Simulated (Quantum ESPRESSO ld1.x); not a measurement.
Input file for ld1.x (Quantum ESPRESSO 7.5):

```
 &input
    atom='Bk',
    iswitch=1,
    rel=2,
    dft='PBESOL',
    config='[Rn] 5f7',
    rel_dist='average',
    lsmall=.true.,
    prefix='ld1',
    max_out_wfc=37,
    file_charge='ld1.rho',
 /
```

It prints (banner and zero overlaps left out):

```
     Program LD1 v.7.5 starts

     --------------------------- All-electron run ----------------------------

     dirac relativistic calculation

     atomic number is 97.00
     dft =PBESOL   lsd =0 sic =0 latt =0  beta=0.20 tr2=1.0E-14
     Exchange-correlation= PBESOL
                           (   1   4  10   8   0   0   0)
     mesh =2149 r(mesh) = 100.41273 a.u. xmin = -8.00 dx = 0.00800
     1 Ry =  13.60569312 eV, c = 137.03599908

     n l j   nl                  e(Ry)          e(Ha)          e(eV)
     Spin orbit split results
     1 0 0.5 1S 1( 2.00)     -9702.8972     -4851.4486   -132014.6415
     2 0 0.5 2S 1( 2.00)     -1852.0903      -926.0452    -25198.9725
     2 1 0.5 2P 1( 2.00)     -1788.2784      -894.1392    -24330.7669
     2 1 1.5 2P 1( 4.00)     -1420.7950      -710.3975    -19330.9001
     3 0 0.5 3S 1( 2.00)      -477.8273      -238.9137     -6501.1718
     3 1 0.5 3P 1( 2.00)      -448.9632      -224.4816     -6108.4552
     3 1 1.5 3P 1( 4.00)      -363.1045      -181.5522     -4940.2880
     4 0 0.5 4S 1( 2.00)      -127.9023       -63.9511     -1740.1994
     4 1 0.5 4P 1( 2.00)      -114.7298       -57.3649     -1560.9783
     4 1 1.5 4P 1( 4.00)       -91.7400       -45.8700     -1248.1869
     3 2 1.5 3D 1( 4.00)      -318.6504      -159.3252     -4335.4591
     3 2 2.5 3D 1( 6.00)      -301.8016      -150.9008     -4106.2198
     5 0 0.5 5S 1( 2.00)       -31.6401       -15.8200      -430.4850
     5 1 0.5 5P 1( 2.00)       -26.3245       -13.1623      -358.1635
     5 1 1.5 5P 1( 4.00)       -20.5122       -10.2561      -279.0824
     4 2 1.5 4D 1( 4.00)       -71.1654       -35.5827      -968.2549
     4 2 2.5 4D 1( 6.00)       -67.0251       -33.5126      -911.9230
     6 0 0.5 6S 1( 2.00)        -7.1388        -3.5694       -97.1283
     5 2 1.5 5D 1( 4.00)       -12.7828        -6.3914      -173.9194
     5 2 2.5 5D 1( 6.00)       -11.9131        -5.9565      -162.0854
     4 3 2.5 4F 1( 6.00)       -39.9195       -19.9597      -543.1319
     4 3 3.5 4F 1( 8.00)       -38.7926       -19.3963      -527.8007
     6 1 0.5 6P 1( 2.00)        -5.5112        -2.7556       -74.9842
     6 1 1.5 6P 1( 4.00)        -4.4819        -2.2409       -60.9792
     5 3 2.5 5F 1( 3.00)        -3.5420        -1.7710       -48.1916
     5 3 3.5 5F 1( 4.00)        -3.4179        -1.7090       -46.5030
     Averaged results
     1 0     1S 1( 2.00)     -9702.8972     -4851.4486   -132014.6415
     2 0     2S 1( 2.00)     -1852.0903      -926.0452    -25198.9725
     2 1     2P 1( 6.00)     -1543.2894      -771.6447    -20997.5224
     3 0     3S 1( 2.00)      -477.8273      -238.9137     -6501.1718
     3 1     3P 1( 6.00)      -391.7240      -195.8620     -5329.6771
     4 0     4S 1( 2.00)      -127.9023       -63.9511     -1740.1994
     4 1     4P 1( 6.00)       -99.4033       -49.7016     -1352.4507
     3 2     3D 1(10.00)      -308.5411      -154.2706     -4197.9155
     5 0     5S 1( 2.00)       -31.6401       -15.8200      -430.4850
     5 1     5P 1( 6.00)       -22.4496       -11.2248      -305.4428
     4 2     4D 1(10.00)       -68.6812       -34.3406      -934.4558
     6 0     6S 1( 2.00)        -7.1388        -3.5694       -97.1283
     5 2     5D 1(10.00)       -12.2610        -6.1305      -166.8190
     4 3     4F 1(14.00)       -39.2756       -19.6378      -534.3712
     6 1     6P 1( 6.00)        -4.8250        -2.4125       -65.6475
     5 3     5F 1( 7.00)        -3.4711        -1.7355       -47.2267

     final scf error:  8.7E-15 reached in  38 iterations

     Etot =  -64436.847463 Ry,  -32218.423732 Ha, -876707.972400 eV

     Ekin =   81715.312878 Ry,   40857.656439 Ha, 1111793.470462 eV
     Encl = -168641.265786 Ry,  -84320.632893 Ha,-2294481.310160 eV
     Eh   =   23528.862632 Ry,   11764.431316 Ha,  320126.484504 eV
     Exc  =   -1039.757187 Ry,    -519.878593 Ha,  -14146.617207 eV

     normalization and overlap integrals

     s(1S/1S) =  1.000000  <r> =   0.0126  <r2> =    0.0002  r(max) =   0.0074
     s(2S/2S) =  1.000000  <r> =   0.0519  <r2> =    0.0033  r(max) =   0.0446
     s(2P/2P) =  1.000000  <r> =   0.0418  <r2> =    0.0022  r(max) =   0.0321
     s(2P/2P) =  1.000000  <r> =   0.0527  <r2> =    0.0034  r(max) =   0.0411
     s(3S/3S) =  1.000000  <r> =   0.1356  <r2> =    0.0212  r(max) =   0.1261
     s(3P/3P) =  1.000000  <r> =   0.1271  <r2> =    0.0190  r(max) =   0.1164
     s(3P/3P) =  1.000000  <r> =   0.1467  <r2> =    0.0250  r(max) =   0.1355
     s(4S/4S) =  1.000000  <r> =   0.2934  <r2> =    0.0974  r(max) =   0.2806
     s(4P/4P) =  1.000000  <r> =   0.2909  <r2> =    0.0965  r(max) =   0.2762
     s(4P/4P) =  1.000000  <r> =   0.3289  <r2> =    0.1229  r(max) =   0.3114
     s(3D/3D) =  1.000000  <r> =   0.1261  <r2> =    0.0187  r(max) =   0.1041
     s(3D/3D) =  1.000000  <r> =   0.1318  <r2> =    0.0202  r(max) =   0.1092
     s(5S/5S) =  1.000000  <r> =   0.6008  <r2> =    0.4038  r(max) =   0.5765
     s(5P/5P) =  1.000000  <r> =   0.6211  <r2> =    0.4333  r(max) =   0.5905
     s(5P/5P) =  1.000000  <r> =   0.7009  <r2> =    0.5514  r(max) =   0.6605
     s(4D/4D) =  1.000000  <r> =   0.3234  <r2> =    0.1205  r(max) =   0.2992
     s(4D/4D) =  1.000000  <r> =   0.3345  <r2> =    0.1286  r(max) =   0.3089
     s(6S/6S) =  1.000000  <r> =   1.2971  <r2> =    1.8749  r(max) =   1.2036
     s(5D/5D) =  1.000000  <r> =   0.7706  <r2> =    0.6739  r(max) =   0.7042
     s(5D/5D) =  1.000000  <r> =   0.7978  <r2> =    0.7223  r(max) =   0.7271
     s(4F/4F) =  1.000000  <r> =   0.3190  <r2> =    0.1186  r(max) =   0.2591
     s(4F/4F) =  1.000000  <r> =   0.3243  <r2> =    0.1224  r(max) =   0.2632
     s(6P/6P) =  1.000000  <r> =   1.4249  <r2> =    2.2711  r(max) =   1.2934
     s(6P/6P) =  1.000000  <r> =   1.6358  <r2> =    2.9887  r(max) =   1.4818
     s(5F/5F) =  1.000000  <r> =   1.1018  <r2> =    1.4449  r(max) =   0.8740
     s(5F/5F) =  1.000000  <r> =   1.1276  <r2> =    1.5147  r(max) =   0.8881

     ------------------------ End of All-electron run ------------------------
```

Run on one thread of a shared host, so times are rough (Intel(R) Xeon(R) Processor @ 2.60GHz): 0.96 s of CPU time, 1.4 s wall, 38 iterations on 2149 mesh points.
